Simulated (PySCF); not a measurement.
A side-by-side comparison of computed properties.

First species: C5H14Si2.
SMILES: `CCC/C([SiH3])=C\[SiH3]`

Second species: C5H8BFO2.
SMILES: `C(=C\C(CB(O)O)=C)/F`

Levels: PBE0/def2-SVPD for HOMO energy, LUMO energy, HOMO–LUMO gap and static isotropic polarisability; TDDFT PBE0/def2-SVPD for lowest singlet excitation; TDA PBE0/def2-SVPD for lowest triplet excitation (Tamm–Dancoff); ΔSCF PBE0/def2-SVPD for vertical ionisation energy. Geometries: PBE0-D3(BJ)/def2-SVP. All species are isolated and taken at one optimised geometry, non-relativistic unless stated; the electronic structure was computed with PySCF and density fitting.

The conformers computed, where there is a choice (atom-mapped SMILES and torsion angles):
- `[CH3:1][CH2:2][CH2:3]/[C:4]([SiH3:5])=[CH:6]\[SiH3:7]`: C1–C2–C3–C4 -62°, C2–C3–C4–Si5 -57°

The conformers of `C=C(/C=C/F)CB(O)O` aren't listed.

(1) Which has the higher HOMO–LUMO gap?

(2) Which has the higher T1 energy?

(3) Which of the two has the higher LUMO energy, and by how much?

(4) Which has the higher HOMO energy?

(5) Which has the higher vertical ionisation energy?

(6) Which has the higher static isotropic polarisability?

Results:

(1) The first: 6.65 eV against 5.80 eV, a difference of 0.85 eV.

(2) The first: 3.82 eV against 3.11 eV, a difference of 0.71 eV.

(3) The second: -0.72 eV against -0.97 eV, a difference of 0.25 eV.

(4) The second: -6.52 eV against -7.62 eV, a difference of 1.10 eV.

(5) The first: 9.30 eV against 8.40 eV, a difference of 0.90 eV.

(6) The first: 119.8 au against 86.0 au, a difference of 33.8 au.

On the first: The ΔSCF ionisation energy exceeds −ε(HOMO) by 1.68 eV with PBE0. The 10 singlets span 5.62 to 7.53 eV, and their oscillator strengths add up to 0.42.

On the second: The principal polarisabilities are 65.6, 83.9 and 108.4 au; their mean is the isotropic value. The vertical singlet–triplet gap S1 − T1 is 2.46 eV (TDDFT singlet less Tamm–Dancoff triplet; S1: HOMO→LUMO+1, weight 0.90; T1: HOMO→LUMO, weight 0.95).

Of two timed runs behind this (TDDFT PBE0/def2-SVPD; inputs of 17 to 21 atoms), the shorter took 1.8 min of wall time and the longer 6.9 min, on one thread of Arm Neoverse N1 or Arm Neoverse V2. The hosts were shared, so the times are rough.
